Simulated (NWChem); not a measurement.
# AlNH4OCl2; SMILES of its parts N.[OH][Al]([Cl])[Cl]

```xyz
9

Al    -0.2287     0.0271     0.1986
Cl     0.7296     1.9298     0.1528
Cl     1.0862    -1.6351    -0.0230
O     -1.6258    -0.1610     1.1779
H     -1.6171    -0.2071     2.1345
N     -1.2227     0.0134    -1.5394
H     -2.2136    -0.0972    -1.3117
H     -0.9348    -0.7631    -2.1371
H     -1.1000     0.8861    -2.0555
```
Atoms are numbered in this order, from 1.

Level: PBE0/def2-SVP (NWChem), optimised geometry, unscaled harmonic frequencies. 

```tsv
frequency (cm⁻¹)	IR intensity (km/mol)
120	0.2
132	11.1
138	0.2
163	0.0
192	10.0
233	51.5
259	132.6
417	10.2
505	28.5
535	85.7
620	182.6
661	64.3
687	155.7
862	126.8
1211	261.9
1611	25.1
1616	26.5
3485	28.8
3614	80.9
3623	71.4
3993	97.1
```

| Item | Result |
|---|---|
| zero-point energy | 35.3 kcal/mol |
| thermal correction to the enthalpy at 298.15 K (with zero-point energy) | 41.0 kcal/mol |
| heat capacity Cv | 26.4 cal/(mol K) |
| entropy at 298.15 K and 1 atm (symmetry number 1) | 89.4 cal/(mol K) |
| dipole moment | 5.17 D |

Rigid rotor and harmonic oscillator.
